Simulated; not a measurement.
Gas-phase electronic energies from the program, PBE0-D4/def2-TZVP geometries. CCSD(T)/CBS is the MP2 limit (def2-TZVPP, def2-QZVPP) plus CCSD(T) − MP2 in def2-TZVPP, frozen cores. This one scheme is used for every species. DFT in def2-TZVPP. One conformer a species, not always the lowest.

Consider the ligand exchange at the Si–O bond: `O[SiH2]OCF` + `N[SiH2]N` → `N[SiH2]N[SiH2]O` + `OCF`.

CCSD(T)/CBS gives +27.2 kJ/mol.

Task: Another level gave +26.6 kJ/mol. Which?
A. CCSD(T)/def2-TZVPP
B. PBE-D4/def2-TZVPP
C. HF/def2-TZVPP
D. B2PLYP/def2-TZVPP

Result: A. CCSD(T)/def2-TZVPP 26.6, B2PLYP 30.8, PBE-D4 22.2, HF/def2-TZVPP 37.2 kJ/mol.

Largest T1 diagnostic among the species: 0.012.

The D4 term adds −3.3 kJ/mol with B3LYP and −2.0 kJ/mol with PBE0; it sums over pairs of atoms, weighted by their polarisabilities, and B3LYP, whose exchange is more repulsive, gets the larger term. In def2-TZVPP, CCSD(T) changes the Hartree–Fock value by −10.5 kJ/mol (the triples alone add −1.6 kJ/mol) and MP2 changes it by −10.3 kJ/mol.

B3LYP here is the variant with VWN-RPA as its local correlation; programs differ in this.

CCSD(T)/CBS has its own doubt, a few kJ/mol and more with outer-core shells, so smaller differences from it don't rank the levels.

Wall times of runs on species here: CCSD(T)/def2-TZVPP single point (4 runs), 3.8 s to 4.4 min each. They ran on 2 to 4 threads of various AMD EPYC and Arm Neoverse processors (where recorded), plus one NVIDIA H100 GPU for one of the runs. Some shared hosts and GPUs; development build.
